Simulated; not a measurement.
`O[Si]1([SeH])CO1` + H₂ → `[SeH][SiH]1CO1` + H₂O at 500 K and 1 bar (hydrogenolysis of the Si–O bond).

Computed with an electronic-structure code on PBE0-D4/def2-TZVP structures; ΔE is electronic, products minus reactants. CCSD(T)/CBS is the MP2 limit (def2-TZVPP, def2-QZVPP) plus CCSD(T) − MP2 in def2-TZVPP, frozen cores. This one scheme is used for every species. For Se outer-core shells are correlated without core-valence functions, which leaves a few kJ/mol of doubt a bond. Scalar relativity is left out up to krypton. Each species was taken in one conformer, which may not be the lowest.

| species | CCSD(T)/CBS energy (Eh) | H − E (kJ/mol) | S (J/(mol·K)) |
| --- | --- | --- | --- |
| `O[Si]1([SeH])CO1` | -2880.65741 | 187.6 | 416.2 |
| H₂ | -1.17544 | 41.0 | 145.5 |
| `[SeH][SiH]1CO1` | -2805.42104 | 163.5 | 375.6 |
| H₂O | -76.37941 | 73.2 | 206.3 |

H − E and S are ideal-gas, rigid-rotor, harmonic terms from PBE0-D4/def2-TZVP, for one conformer and one mirror image of each species. For small species the MP2-based limit differs from directly extrapolated CCSD(T) by up to some mEh (0.8 for H₂); such offsets cancel only in part. 1 Eh = 2625.50 kJ/mol, R = 8.31446 J/(mol·K).

By hand: ΔE, ΔH, ΔS and ΔG.

ΔE = (-2805.42104) + (-76.37941) − (-2880.65741) − (-1.17544) = 0.03240 Eh = 85.1 kJ/mol. Δ(H − E) = 163.5 + 73.2 − 187.6 − 41.0 = 8.1, so ΔH = 93.2 kJ/mol. ΔS = 375.6 + 206.3 − 416.2 − 145.5 = 20.2 J/(mol·K). ΔG = 93.2 − 500 × (20.2)/1000 = 83.1 kJ/mol.

By hand: the equilibrium constant, and the temperature at which ΔG would vanish if ΔH and ΔS stayed fixed.

log₁₀ K = −ΔG/(RT ln 10) = -8.7. ΔG = 0 at ΔH/ΔS = 4614 K, far beyond where these terms or the molecules hold.

ΔH outweighs TΔS. A doubt of 5 kJ/mol in ΔE shifts log₁₀ K by 0.5 here. Other conformers and mirror images would add mixing entropy, several J/(mol·K) or more a flexible species. These are equilibria of isolated gas molecules and say nothing of rates. Largest T1 diagnostic: 0.012 (customary marks: 0.02 for closed shells, 0.045 for open ones).

Wall times of runs on species here (2 to 9 atoms): CCSD(T)/def2-QZVPP single point (2 runs), 0.15 to 1.4 s each on 2 threads; PBE0-D4/def2-TZVPP single point (4 runs), 0.05 to 2.1 s each on 2 to 4 threads; PBE0-D4/def2-TZVP relaxation (4 runs), 0.15 to 23 s each on 2 to 4 threads; MP2/def2-QZVPP single point (2 runs), 13 s each on 4 threads; CCSD(T)/def2-TZVPP single point (4 runs), 0.1 to 71 s each on 2 to 4 threads; PBE0-D4/def2-TZVP vibrational analysis (4 runs), 0.15 to 79 s each on 2 to 4 threads. They ran on Arm Neoverse V2 or Intel Xeon 6975P-C (where recorded). Some hosts were shared, so the times are rough. The program was a development build.
